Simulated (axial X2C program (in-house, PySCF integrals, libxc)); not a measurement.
Levels of NhC by electron attachment to NhC⁺ (EOM-EA-CCSD)

Calculated with an in-house all-electron X2C program for linear molecules (integrals from PySCF): two-component X2C with atomic mean-field Coulomb and Gaunt terms, Gaussian nuclei, basis Nh dyall-acv3z, C dyall-av3z with contracted cores.

R = 2.134 Å (near the PBE0 minimum at charge 0 of the determinant lowest at the starting distance; the state shown can have its own minimum elsewhere).

Hartree–Fock spinors of NhC⁺ (one of each Kramers pair; a window near the gap, which can cut inner shells):

| ω | occupied | ε (eV) | character |
| --- | --- | --- | --- |
| 1/2 | yes | -27.17 | 75% Nh d, 15% C s, 4% Nh s |
| 3/2 | yes | -23.74 | 96% Nh d |
| 5/2 | yes | -23.62 | 99% Nh d |
| 1/2 | yes | -23.37 | 75% Nh d, 15% Nh s, 4% C s |
| 1/2 | yes | -21.54 | 35% Nh s, 29% C p, 19% C s |
| 1/2 | yes | -17.05 | 62% C p, 20% Nh p, 8% Nh s |
| 1/2 | no | -6.26 | 57% C p, 25% Nh p, 7% Nh d |
| 3/2 | no | -5.95 | 72% C p, 20% Nh p, 5% Nh d |
| 1/2 | no | -4.89 | 61% Nh p, 19% C p, 10% C d |
| 3/2 | no | -2.76 | 58% Nh p, 19% C p, 11% Nh d |
| 1/2 | no | -2.56 | 74% Nh s, 12% C s, 5% Nh d |
| 1/2 | no | -2.12 | 63% Nh p, 21% C p, 7% Nh s |

Levels of NhC obtained by attaching an electron to NhC⁺:

```csv
Ω,binding energy (eV),above lowest (cm⁻¹),attached spinor,one-particle weight
3/2,8.005,0,"82% C pπ, 9% Nh pπ",0.86
1/2,7.688,2552,"35% C pπ, 34% C pσ, 16% Nh pσ",0.89
1/2,5.518,20061,"63% Nh pπ, 10% C dπ, 8% C pπ",0.92
3/2,3.702,34703,"69% Nh pπ, 14% C pπ, 9% C dπ",0.68
```

This point took 32 s on 1 thread of Arm Neoverse V2, with other jobs on the host.

Reference electrons by ω block (each with its −ω partner): 1/2: 32, 3/2: 17, 5/2: 8, 7/2: 2. 16 electrons of NhC⁺ correlated (inner shells frozen), 92 natural virtual spinors (a truncated set); levels can be off by some tenths of an eV. Roots sought by Ω: (1/2: 5, 3/2: 4, 5/2: 2, 7/2: 1); rows need 60 % one-particle weight and stop where some Ω has no more roots. Missing are any skipped roots, higher Ω and states of a further excitation; these come out far too high here and may in truth be low or lowest. T1 of the reference 0.028 (Lee–Taylor). The reference was not checked to be the lowest state of its species. Number of frozen shells: Nh 6 s, 5 p, 3 d, 2 f; C 1 s. Large amplitudes in the reference (orbital relaxation or multireference character) lower the reliability. Left out with split weight: Ω = 3/2 at 4.03 eV (0.16).
